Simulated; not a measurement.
PBE against B3LYP (VWN5) for TiI4, multiplicity 1. Each level is taken at its own relaxed geometries (where no basis is named, def2-TZVP with def2 ECPs; DFT functionals carry a dispersion term only where D3 is named).

The structure compared is the lowest at B3LYP (VWN5) among those that both levels reach and that pass the checks made (modes over 15 cm⁻¹, clear bonding, no singlet with degenerate open orbitals and, where defined, T1 under 0.022 for singlets or 0.03 for open shells and <S²> within 0.1 of the pure value). Its geometry at B3LYP (VWN5):

```xyz
5

Ti     0.0000     0.0000     0.0000
I     -0.7379    -1.2780     2.0870
I     -0.7379    -1.2780    -2.0870
I      2.5451     0.2345     0.0000
I     -1.0695     2.3214     0.0000
```
Charge 0, spin multiplicity 1.

```json
[
 {"quantity": "D4h saddle (square planar; mode on I atoms) above the Td minimum (kcal/mol)", "PBE": "46.9", "B3LYP (VWN5)": "50.2", "PBE − B3LYP (VWN5)": "-3.3"},
 {"quantity": "mean I–Ti bond (Å)", "PBE": "2.554", "B3LYP (VWN5)": "2.556", "PBE − B3LYP (VWN5)": "-0.002"},
 {"quantity": "highest mode (cm⁻¹)", "PBE": "316", "B3LYP (VWN5)": "318", "PBE − B3LYP (VWN5)": "-2"},
 {"quantity": "harmonic zero-point energy (kcal/mol)", "PBE": "1.97", "B3LYP (VWN5)": "2.01", "PBE − B3LYP (VWN5)": "-0.04"}
]
```

Energy differences are electronic, without zero-point terms. The ab initio and DFT runs are restricted. Only some starts were tried; other isomers or loose complexes may lie lower. Modes are matched by rank, not by symmetry. 

B3LYP (VWN5) is itself an approximate functional, so these are differences between two approximations. Differences are taken before rounding.
Like structures have the same bonds, angles within 12° and torsions within 30°; open shells and d-metal species must also agree within 0.045 Å and 12 % in the top mode, and such a diatomic may not be both longer by over 0.015 Å and stiffer by over 3 % at one level, to screen out the grossest mismatches of electronic state.
Bonds are judged by distance (1.2 times the sum of covalent radii, 1.32 for bridging hydrogen, 1.5 where pieces are held stiffly; atoms across a flat four-ring of two O, N, S or halogen bridges, and doubly bridged s-block atoms, are not joined).
